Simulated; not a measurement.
Hs2+, 106 electrons, occupied as [Rn] 5f14 6d5 7p1 (not the ground configuration). All-electron calculation, scalar-relativistic Kohn-Sham, PBE, spin-unpolarised, spherical densities, finite nucleus; Fermi nuclear charge, rms radius 5.97 fm (estimated from 0.836 A^(1/3) + 0.57 fm). Program: a radial shooting solver on a logarithmic mesh with Libxc functionals.

X-ray form factor f0, the Fourier transform of the density (f0(0) = 106):

sin(theta)/lambda (1/angstrom)  f0 (electrons)
0.05                                   104.812
0.1                                    101.653
0.15                                    97.342
0.2                                     92.543
0.25                                    87.630
0.3                                     82.811
0.4                                     73.894
0.5                                     66.235
0.6                                     59.811
0.8                                     49.877
1                                       42.682
1.25                                    36.139
1.5                                     31.148
2                                       23.316

Time and hardware: the run behind this took 0.15 s of wall time on one thread (processor not recorded).
